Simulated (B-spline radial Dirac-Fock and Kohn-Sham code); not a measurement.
# L1 emission of Th⁺

System: the Th⁺ ion in the configuration 1s2 2s2 2p6 3s2 3p6 3d10 4s2 4p6 4d10 4f14 5s2 5p6 5d10 6s2 6p6 6d1 7s2.

Level of theory: independent-particle radiative and Coulomb Auger rates from relativistic LDA hole-state orbitals, with Dirac-Fock energies; a radial finite-basis atomic code.

```tsv
line	multipole	energy (eV)	width (meV)	share (%)
L1-L2	E1	785.0	0.280	0.0128
L1-L3	E1	4177.6	107	4.88
Lβ4 (L1-M2)	E1	15640.0	758	34.5
Lβ3 (L1-M3)	E1	16424.0	699	31.8
L1-M4	E2	16984.7	33.5	1.53
L1-M5	E2	17143.3	50.0	2.28
Lγ2 (L1-N2)	E1	19300.2	203	9.22
Lγ3 (L1-N3)	E1	19504.0	211	9.61
L1-N4	E2	19758.8	5.46	0.249
L1-N5	E2	19796.5	8.76	0.399
L1-O2	E1	20242.1	48.3	2.20
Lγ4 (L1-O3)	E1	20288.3	51.1	2.33
L1-O4	E2	20383.5	0.965	0.0439
L1-O5	E2	20390.3	1.57	0.0713
L1-P2	E1	20453.4	9.18	0.418
L1-P3	E1	20461.7	9.40	0.428
```

The listed lines hold 100.0 % of the radiative rate. The radiative width is 2.20 eV in the length form and 2.21 eV in the velocity form; the two differ because the transition energies are not eigenvalue differences of the potential that gave the orbitals.

Values without a named source are computed, but for edge energies of neutral atoms, which are taken from tables.
